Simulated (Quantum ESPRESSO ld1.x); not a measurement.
Values are calculated unless marked as measured or tabulated.
Ra, 88 electrons, occupied as [Rn] 7s2 (the NIST ground configuration).

Level of theory: scalar-relativistic Kohn-Sham, LDA (Slater exchange, Perdew-Wang correlation), spin-polarised, spherical densities, point nucleus (ld1.x of Quantum ESPRESSO 7.5).

Energy parts (eV):
part                      energy
total                  -679237.8
kinetic                 785693.5
electron-nucleus      -1709235.6
Hartree                 255830.4
exchange-correlation    -11526.1

Orbitals (lengths in bohr, moments of r in powers of bohr; r(90%) holds 90 % of the orbital's charge):
orbital  occ.  eigenvalue (eV)      <r^2>  r(90%)
1s          2          -104165  0.0002961  0.0268
2s          2         -19144.4   0.004451  0.0954
2p          6         -16129.4   0.003898  0.0922
3s          2         -4748.47    0.02854   0.232
3p          6         -3902.01    0.03015   0.241
3d         10         -3117.85    0.02503   0.227
4s          2         -1164.10     0.1335   0.492
4p          6         -887.222     0.1546   0.533
4d         10         -592.056     0.1702   0.570
4f         14         -272.795     0.1773   0.606
5s          2         -242.556     0.5974    1.03
5p          6         -159.605     0.7653    1.18
5d         10         -69.2551      1.131    1.46
6s          2         -35.1891      3.123    2.39
6p          6         -16.7030      4.968    3.05
7s          2          -3.4209      24.72    6.85

The highest occupied level is 7s at -3.421 eV. For comparison, the ionisation energy in NIST's Atomic Spectra Database is 5.278 eV (measured). In exact Kohn-Sham theory the highest level is minus the ionisation energy, but local and semilocal functionals leave it too shallow, through self-interaction and a potential that decays too fast; potentials with the right tail come closer. The density falls to 0.001 e/bohr^3 at r = 5.48 bohr.

Beside tabulated values, note that scalar-relativistic runs lack spin-orbit coupling.

Run time: the run behind this needed 2.1 s of wall time on one thread (processor not recorded).
